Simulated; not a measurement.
`[SiH3][O][Sn][Br]` + `Clc1ccco1` → `[SiH3][O][Sn][Cl]` + `Brc1ccco1`  (formal exchange of groups at the Sn–Br bond)

Program: an electronic-structure code. Geometries: PBE0-D4/def2-TZVP. ΔE: electronic, gas phase. CCSD(T)/CBS adds triple-zeta CCSD(T) − MP2 to the extrapolated MP2 energy (def2 sets, frozen cores). DFT in def2-TZVPP. B3LYP here is the variant with VWN-RPA as its local correlation; programs differ in this. def2 core potentials past Kr. For Br, Sn outer-core shells are correlated without core-valence functions, which leaves a few kJ/mol of doubt a bond. Scalar relativity is left out up to krypton. Each species was taken in one conformer, which may not be the lowest.

```csv
level,ΔE (kcal/mol)
B3LYP-D4,2.6
BHLYP,3.0
MP2/def2-SVP,4.1
SCS-MP2/def2-QZVPP,1.5
```

Q: What does CCSD(T)/CBS give? (Estimate.)

A: the program gave: +2.4 kcal/mol. The listed levels differ from it by 0.2, 0.6, 1.7, -0.9 kcal/mol.

Largest T1 diagnostic among the species: 0.015.

In def2-TZVPP, CCSD(T) changes the Hartree–Fock value by −1.8 kcal/mol (the triples alone add −0.1 kcal/mol) and MP2 changes it by −2.2 kcal/mol. At CCSD(T), def2-SVP lies +1.6 kcal/mol from the extrapolated value and def2-TZVPP −0.9 kcal/mol.

CCSD(T)/CBS has its own doubt, a few kJ/mol and more with outer-core shells, so smaller differences from it don't rank the levels.

Wall-clock times of runs on species here (7 to 9 atoms): PBE0-D4/def2-TZVPP single point (4 runs), 2.9 to 5 s each; CCSD(T)/def2-TZVPP single point (4 runs), 2.4 to 4.7 min each. They ran on 2 to 4 threads of Arm Neoverse V1 or Arm Neoverse V2 (where recorded). Some hosts were shared, so the times are rough. The program was a development build.
